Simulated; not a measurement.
The numbers below are computed, except where a source is named.
Neutral moscovium, configuration [Rn] 5f14 6d8 7s2 7p3 7d2 (a chosen configuration; the ground configuration is not known). Code: a radial shooting solver on a logarithmic mesh with Libxc functionals. Model: scalar-relativistic Kohn-Sham, exchange-only B88, spin-polarised, spherical densities, point nucleus; open shells are filled with parallel spins first (spin-orbit coupling, left out, can overturn this in heavy ions).

Radial electron density D(r) = 4 pi r^2 rho(r):

r (bohr)   D(r) (e/bohr)  spin D(r)
0.0006111          55.40  -0.000294
0.000862           75.62  -0.000383
0.001206           99.97  -0.000466
0.001702           128.4  -0.000506
0.002381           156.4  -0.000405
0.003359           178.8  0.0000463
0.0047             186.9    0.00121
0.00663            176.8    0.00383
0.009277           157.4    0.00871
0.01309            154.5     0.0167
0.01831            190.4     0.0268
0.02583            238.4     0.0386
0.03614            230.5     0.0625
0.05099            192.2      0.125
0.07135            224.5      0.164
0.1006             230.8     0.0338
0.1408             168.7     0.0692
0.1986             190.9      0.313
0.278              130.8    0.00158
0.3921             79.11      0.521
0.5487             75.57      0.245
0.7678             41.57      0.484
1.083              22.52       1.93
1.516              10.89       1.83
2.138              4.525       1.94
2.992              1.849       1.49
4.22              0.7228      0.708
5.905             0.3365      0.336
8.329             0.1247      0.125
11.66            0.02394     0.0239
16.44           0.001733    0.00173

D(r) has 5 maxima, at r = 0.00463, 0.0294, 0.0871, 0.203, 0.468 bohr, and minima at 0.0115, 0.0526, 0.148, 0.386 bohr, inside which lie 1.77, 10.41, 30.19, 62.91 electrons.

The calculation behind this took 0.56 s of wall time on one thread (processor not recorded).
